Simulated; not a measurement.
Trial structure: TiF2Cl2, start shape: seesaw, trans F/F.

```xyz
5

Ti    -0.2694    -0.4666     0.0000
F     -0.2694    -0.4666     2.2311
F     -0.2694    -0.4666    -2.2311
Cl     2.4244    -0.4666     0.0000
Cl    -1.6163     1.8663     0.0000
```
Charge 0, spin multiplicity 1.

The numbers are results of B3LYP (VWN5)/def2-TZVP, restricted, not measurements.

After 8 energy evaluations the energy has fallen by 690.7 kJ/mol and the intended bonds are there, in a shape that is tetrahedral. The end point (C2v): minimum.

Final geometry:
Distances (Å): Ti1–F2 1.747, Ti1–F3 1.747, Ti1–Cl4 2.186, Ti1–Cl5 2.186; angles (°): F2–Ti1–F3 109.1, F2–Ti1–Cl4 109.4, F2–Ti1–Cl5 109.4, F3–Ti1–Cl4 109.4, F3–Ti1–Cl5 109.4, Cl4–Ti1–Cl5 110.2.

Bonds are judged by distance (1.2 times the sum of covalent radii, 1.32 for bridging hydrogen, 1.5 where pieces are held stiffly; atoms across a flat four-ring of two O, N, S or halogen bridges, and doubly bridged s-block atoms, are not joined).
